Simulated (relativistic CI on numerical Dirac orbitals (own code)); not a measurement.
Line list: Forbidden lines, Lv46+

These numbers are calculated, not measured: Dirac-Coulomb-Breit CI, separate exchange-only KLI orbitals for each configuration, a model potential for QED, unscaled Slater integrals (own radial code, finite nucleus).

Configuration list (outside the closed core [Kr] 4d10 4f14): 5s2 5p6 5d2, 5s2 5p6 5d 5f, 5s2 5p5 5d3, 5s2 5p6 5d 5g, 5s2 5p6 5d 6s, 5s2 5p5 5d2 5f, 5s 5p6 5d3, 5s2 5p6 5f 6s, 5s2 5p5 5d2 5g, 5s2 5p6 5d 6p, 5s 5p6 5d2 5f, 5s2 5p6 5f 5g, 5s2 5p6 5f2, 5s2 5p5 5f3, 5s2 5p6 6s2, 5s2 5p5 5f 6s2. Double excitations out of closed p, d and f shells are left out; levels of such configurations are missing from the list, as are those of other unlisted configurations, and high levels can miss mixing partners. These lack a partner that the ground configuration has and come out too high: 5s2 5p5 5d2 5g, 5s 5p6 5d2 5f.

```csv
λ vac (nm),Lower,Upper,Type,A (s⁻¹),log gf
3.2150,5s2 5p6 5d2 3F_3 [3],5s2 5p6 5d 6s 1D_2 [105],E2,1.57e+08,-3.92
3.2303,5s2 5p6 5d2 3F_3 [3],5s2 5p6 5d 6s 3D_3 [104],E2,1.77e+08,-3.71
3.2353,5s2 5p6 5d2 3F_2 [1],5s2 5p6 5d 6s 3D_2 [103],E2,3.90e+08,-3.51
3.2441,5s2 5p6 5d2 3F_2 [1],5s2 5p6 5d 6s 3D_1 [102],E2,3.15e+08,-3.83
3.2446,5s2 5p6 5d2 3P_2 [4],5s2 5p6 5d 6s 1D_2 [105],E2,6.56e+07,-4.29
3.2580,5s2 5p6 5d2 1G_4 [6],5s2 5p6 5d 6s 1D_2 [105],E2,3.26e+08,-3.59
3.2602,5s2 5p6 5d2 3P_2 [4],5s2 5p6 5d 6s 3D_3 [104],E2,1.54e+08,-3.77
3.2716,5s2 5p6 5d2 3P_1 [5],5s2 5p6 5d 6s 3D_3 [104],E2,1.07e+08,-3.92
3.2737,5s2 5p6 5d2 1G_4 [6],5s2 5p6 5d 6s 3D_3 [104],E2,1.49e+08,-3.78
3.3062,5s2 5p6 5d2 3P_0 [2],5s2 5p6 5d 6s 3D_2 [103],E2,1.03e+08,-4.07
3.7192,5s2 5p6 5d2 3F_3 [3],5s2 5p6 5d 6s 3D_2 [103],E2,1.58e+08,-3.79
3.7244,5s2 5p6 5d2 3F_4 [7],5s2 5p6 5d 6s 1D_2 [105],E2,2.39e+08,-3.60
3.7308,5s2 5p6 5d2 3F_3 [3],5s2 5p6 5d 6s 3D_1 [102],E2,1.66e+08,-3.98
3.7450,5s2 5p6 5d2 3F_4 [7],5s2 5p6 5d 6s 3D_3 [104],E2,2.84e+08,-3.38
3.7573,5s2 5p6 5d2 1D_2 [8],5s2 5p6 5d 6s 1D_2 [105],E2,2.63e+08,-3.56
3.7589,5s2 5p6 5d2 3P_2 [4],5s2 5p6 5d 6s 3D_2 [103],E2,5.44e+07,-4.24
3.7708,5s2 5p6 5d2 3P_2 [4],5s2 5p6 5d 6s 3D_1 [102],E2,1.84e+08,-3.93
3.7768,5s2 5p6 5d2 1G_4 [6],5s2 5p6 5d 6s 3D_2 [103],E2,2.92e+08,-3.51
3.7782,5s2 5p6 5d2 1D_2 [8],5s2 5p6 5d 6s 3D_3 [104],E2,4.83e+07,-4.14
3.7860,5s2 5p6 5d2 3P_1 [5],5s2 5p6 5d 6s 3D_1 [102],E2,1.47e+08,-4.02
3.8589,5s2 5p6 5d2 1S_0 [9],5s2 5p6 5d 6s 1D_2 [105],E2,5.78e+07,-4.19
23.225,5s2 5p6 5d2 3F_2 [1],5s2 5p6 5d2 3P_2 [4],M1,5.35e+05,-4.67
23.508,5s2 5p6 5d2 3F_3 [3],5s2 5p6 5d2 3F_4 [7],M1,1.16e+06,-4.06
23.665,5s2 5p5 5d3 5G°_5 [39],5s2 5p5 5d3 3H°_6 [78],M1,8.59e+05,-4.03
23.781,5s2 5p6 5d2 3P_2 [4],5s2 5p6 5d2 1D_2 [8],M1,9.32e+05,-4.40
24.242,5s2 5p5 5d3 3H°_6 [23],5s2 5p5 5d3 3I°_7 [46],M1,4.16e+05,-4.26
24.669,5s2 5p5 5d3 5G°_6 [40],5s2 5p5 5d3 3H°_6 [78],M1,8.12e+05,-4.02
24.865,5s2 5p6 5d2 3F_2 [1],5s2 5p6 5d2 3F_3 [3],M1,1.16e+06,-4.12
25.675,5s2 5p5 5d3 3H°_6 [23],5s2 5p5 5d3 5G°_6 [40],M1,7.01e+05,-4.05
26.015,5s2 5p6 5d2 1G_4 [6],5s2 5p6 5d2 3F_4 [7],M1,3.50e+05,-4.50
```

Terms are leading LS components. Brackets give the number of a level in order of energy, since labels repeat. The list gives strong lines, with weight on those to low levels, among the lowest 200 of 1665 levels, so that lines to higher ones, which can be the strongest, are missing. Levels whose partners in the same complex of configurations lie outside the list can be far off, and so can their lines. Rates are taken at the computed energies, electric ones in the length gauge.

At this charge energies of transitions that change n are usually good to better than 1 %, and those within a shell (Δn = 0) to a few per cent.

LS names give the leading component of a level, which can be under half, so a name can repeat, a term be missing and a line seem to break the LS rules.

Run time: the run behind this took 2.1 s on one thread of Arm Neoverse V1. The host was shared with other jobs, which can slow a run.
